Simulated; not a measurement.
Reactions of CH$_{5}$F$_{2}$GeN, SMILES `[CH3][Ge]([NH2])([F])[F]`.

Calculated with an electronic-structure code (gas phase, PBE0-D4/def2-TZVP geometries, no zero-point term in ΔE). CBS: MP2 limit from def2 TZ/QZ plus the TZ coupled-cluster correction, frozen cores. This one scheme is used for every species. DFT in def2-TZVPP. For Ge outer-core shells are correlated without core-valence functions, which leaves a few kJ/mol of doubt a bond. Scalar relativity is left out up to krypton. Each species was taken in one conformer, which may not be the lowest.

```csv
reaction,PBE-D4 (kJ/mol),CCSD/CBS(def2) (kJ/mol),B2PLYP (kJ/mol),CCSD(T)/CBS(def2) (kJ/mol)
`[CH3][Ge]([NH2])([F])[F]` + `CO[SiH](N)Cl` → `[CH3][Ge]([NH2])([F])[Cl]` + `CO[SiH](N)F`,-49,-55,-54,-54
`[CH3][Ge]([NH2])([F])[F]` + H₂O → `[CH3][Ge]([OH])([F])[F]` + NH₃,-27,-24,-30,-24
`[CH3][Ge]([NH2])([F])[F]` + NH₃ → `[NH2][Ge]([NH2])([F])[F]` + CH₄,-23,-26,-30,-26
`[CH3][Ge]([NH2])([F])[F]` + H₂O → `[CH3][Ge]([NH2])([OH])[F]` + H–F,36,32,37,31
`[CH3][Ge]([NH2])([F])[F]` + H₂ → `[CH3][GeH]([F])[F]` + NH₃,4,5,4,8
`[CH3][Ge]([NH2])([F])[F]` → F₂ + `[CH3][Ge][NH2]`,735,804,786,794
`[CH3][Ge]([NH2])([F])[F]` + H₂S → `[CH3][Ge]([NH2])([F])[SH]` + H–F,25,31,39,27
```

Largest T1 diagnostic: 0.014, for `[CH3][Ge][NH2]`.

Wall times of runs on species here (2 to 11 atoms): PBE-D4/def2-TZVPP single point (17 runs), 0.1 to 4.9 s each; PBE0-D4/def2-TZVP vibrational analysis (15 runs), 0.15 s to 5 min each. They ran on 2 to 4 threads of various AMD EPYC and Arm Neoverse processors (where recorded). Some hosts were shared, so the times are rough. The program was a development build.
